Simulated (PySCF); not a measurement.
Th⁴⁷⁺: ionisation energy

Th⁴⁷⁺ [Kr] 4d7 [4d3/2^4 4d5/2^3, M_J = 9/2] → Th⁴⁸⁺ [Kr] 4d6 [4d3/2^4 4d5/2^2, M_J = 4], as a difference of total energies. Calculation: PySCF 2.14, in an even-tempered Gaussian basis (16 s from 6.6 bohr⁻², ratio 2.8; 14 p from 8.5 bohr⁻², ratio 2.8; 9 d from 8.5 bohr⁻², ratio 2.8; 3 f from 35 bohr⁻², ratio 3); the two-component X2C-1e Hamiltonian. Correlated levels: [Ar] 3d10 frozen; the 90 highest virtual spinors dropped. "Screened" scales the spin-orbit matrix elements by Boettger's factors to mimic the two-electron term; Breit and QED terms are absent.

| method | ionisation energy (eV) |
| --- | --- |
| GHF (spin-free) | 2614.0 |
| GMP2 (spin-free) | 2614.4 |
| GHF (screened spin-orbit) | 2598.0 |
| GMP2 (screened spin-orbit) | 2597.9 |

Breit and QED terms and the two-electron picture change are absent.

The spin-free rows relax to the high-spin LS determinant and lack the spin-orbit shift.

The labels give the starting determinants; with spin-orbit coupling the two ends relaxed to ⟨J²⟩ = 24.75, ⟨L²⟩ = 16.43, ⟨S²⟩ = 2.61 and ⟨J²⟩ = 20.00, ⟨L²⟩ = 13.51, ⟨S²⟩ = 2.90.

For comparison: 2598 ± 4 eV (theoretical estimate listed by NIST; NIST Atomic Spectra Database, ionization energies).
